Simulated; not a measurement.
`B[SiH2]B` + `BOC(C)C` → `BC(C)C` + `BO[SiH2]B` at 600 K and 1 bar (redistribution).

Gas-phase electronic energies from the program, PBE0-D4/def2-TZVP geometries. CCSD(T)/CBS adds triple-zeta CCSD(T) − MP2 to the extrapolated MP2 energy (def2 sets, frozen cores). Each species was taken in one conformer, which may not be the lowest.

```csv
species,CCSD(T)/CBS energy (Eh),H − E (kJ/mol),S (J/(mol·K))
`B[SiH2]B`,-342.19118,202.2,388.0
`BOC(C)C`,-219.57904,379.2,427.8
`BC(C)C`,-144.34943,354.9,397.6
`BO[SiH2]B`,-417.47687,224.3,423.6
```

H − E and S are ideal-gas, rigid-rotor, harmonic terms from PBE0-D4/def2-TZVP, for one conformer and one mirror image of each species. 1 Eh = 2625.50 kJ/mol, R = 8.31446 J/(mol·K).

Task: By hand: ΔE, ΔH, ΔS and ΔG.

Result: ΔE = (-144.34943) + (-417.47687) − (-342.19118) − (-219.57904) = -0.05608 Eh = -147.2 kJ/mol. Δ(H − E) = 354.9 + 224.3 − 202.2 − 379.2 = -2.2, so ΔH = -149.4 kJ/mol. ΔS = 397.6 + 423.6 − 388.0 − 427.8 = 5.4 J/(mol·K). ΔG = -149.4 − 600 × (5.4)/1000 = -152.6 kJ/mol.

Task: By hand: the equilibrium constant, and the temperature at which ΔG would vanish if ΔH and ΔS stayed fixed.

Result: log₁₀ K = −ΔG/(RT ln 10) = 13.3. ΔH and −TΔS have one sign here, so there is no such temperature. One of them is within its doubt of zero, so this could turn.

The number of gas molecules stays the same, so ΔS is small and ΔH decides. A doubt of 5 kJ/mol in ΔE shifts log₁₀ K by 0.4 here. Other conformers and mirror images would add mixing entropy, several J/(mol·K) or more a flexible species. Modes under 60 cm⁻¹, often nearly free rotors, make the harmonic entropy too high. These are equilibria of isolated gas molecules and say nothing of rates. Largest T1 diagnostic: 0.015 (customary marks: 0.02 for closed shells, 0.045 for open ones).

Wall times of runs on species here (9 to 14 atoms): PBE0-D4/def2-TZVP relaxation (4 runs), 15 to 41 s each; PBE0-D4/def2-TZVP vibrational analysis (4 runs), 74 s to 5.3 min each. They ran on 2 to 4 threads of Arm Neoverse V1 or Arm Neoverse V2 (where recorded). Some hosts were shared with other jobs. The program was a development build.
